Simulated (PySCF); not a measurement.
## From computed data to an observable: oscillator strength and radiative lifetime

Al(H)2(Me)(MeCN) (C3H8AlN), SMILES CC#N.[CH3][AlH2] (of its parts, which are bonded in the computed structure), neutral, multiplicity 1.

The structure is a stationary point at B3LYP-D3(BJ)/def2-SVP. The structure was generated by enumeration; whether it is a known compound was not checked.

TDDFT-PBE/def2-SVPD (PySCF) puts the first singlet state with f over 0.02 at 4.23 eV (vertical), with the transition dipole (-1.062, 0.651, 0.330) in atomic units.

**Question.** Find the oscillator strength, the wavelength and the radiative lifetime that this transition would have in vacuum if emission retraced absorption.

**Answer.** 
|μ|² = 1.6605 au, so |μ| = 3.28 D. ΔE = 4.23/27.211 = 0.1554 hartree. f = (2/3) ΔE |μ|² = 0.172 (the program prints 0.172).
λ = 1239.84/4.23 = 293 nm; ν = 34117 cm⁻¹.
Einstein's coefficient A = 0.6670 ν² f s⁻¹ (ν in cm⁻¹) = 1.3e8 s⁻¹, so τ = 1/A = 7.5 ns. This state is S4; the lower singlets have f = 0.000, 0.015, 0.004. The figure is the radiative limit of this one transition; relaxation, internal conversion, crossing to triplets and a medium change what is measured.
